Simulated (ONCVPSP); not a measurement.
# Pseudopotentials across the periodic table

Generated with ld1.x 7.5 (TM, RRKJ, ultrasoft, PAW), atompaw 4.2 or ONCVPSP 4.0.1. The cutoff is in Ry: for ld1.x and atompaw files where the sum of valence levels is converged to 10 mRy in a Bessel basis, for ONCV files where the hardest occupied wave has 1 mHa per electron of residual kinetic energy. The error is the largest all-electron minus pseudo excitation energy over each file’s own four to seven test configurations (ionisations up to +4, promotions, holes and added fractions of an electron), all of which were solved. The labels leave out finer settings (local radius, basis sizes, second energies), which also bear on the numbers. Spin-polarised tests are not counted. The rows are a selection from randomly drawn settings: files with unsolved tests, undetermined cutoffs or missed reference levels are left out.

A true bound ghost makes a file unfit for plane-wave use even where its test errors are small: the radial tests pick states by their node count and pass the ghost by.

| element | potential | cutoff (Ry) | largest error (meV) | bound ghosts |
| --- | --- | --- | --- | --- |
| Li | ONCV, PBEsol, scalar-relativistic, rc 1.35/1.20/1.10 (spd), local smoothed, core correction no, reference 1s2 2s1, qcut 6.8/6.4/9, projectors 2/1/1 | 48 | +1864 | none |
| Si | ONCV, PBE, scalar-relativistic, rc 0.85/1.10/0.90 (spd), local smoothed, core correction yes, reference 2s2 2p6 3s2 3p2, qcut 10.6/12.4/12.6, projectors 2/2/2 | 128 | +2.9 | none |
| Si | ONCV, LDA (Perdew-Wang 92), scalar-relativistic, rc 1.15/0.75/0.90 (spd), local smoothed, core correction no, reference 2s2 2p6 3s2 3p1.75, qcut 9.5/22.9/11.2, projectors 2/2/2 | 326 | -8.2 | none |
| Tc | ONCV, LDA (Perdew-Zunger), scalar-relativistic, rc 2.85/2.35/1.65 (spd), local smoothed, core correction yes, reference 4d5 5s2, qcut 2.5/3.1/6, projectors 2/1/2 | 63 | -73 | s, p |
| Ra | ONCV, LDA (Perdew-Zunger), scalar-relativistic, rc 3.65/3.60/3.00 (spd), local smoothed, core correction yes, reference 6p6 7s1 7p1, qcut 1.5/4.3/2.7, projectors 2/2/2 | 8 | -2.3 | none |

Problem. Fill in the row for Ni: ONCV, PBEsol, scalar-relativistic, rc 1.30/0.90/1.60 (spd), local smoothed, core correction yes, reference 3s2 3p6 3d8 4s2, qcut 11.7/12.6/8.5, projectors 2/3/2.

Solution. cutoff 77 Ry, largest error -707 meV, bound ghosts: none.

Problem. Fill in the row for Ru: ONCV, PBEsol, scalar-relativistic, rc 2.00/1.50/2.20 (spd), local smoothed, core correction yes, reference 4s2 4p6 4d7 5s1, qcut 5.9/9.4/7.3, projectors 2/2/2.

Solution. cutoff 53 Ry, largest error +19 meV, bound ghosts: none.

Problem. Fill in the row for Rb: ONCV, PW91, scalar-relativistic, rc 2.65/1.90/2.10 (spd), local smoothed, core correction no, reference 4s2 4p6 5s1, qcut 5.4/6.7/5.1, projectors 2/2/2.

Solution. cutoff 27 Ry, largest error -97 meV, bound ghosts: none.

Time and hardware: 8 timed runs behind this took 3.1 to 6 s of wall time each (median 4.1 s), on one thread (processor not recorded).
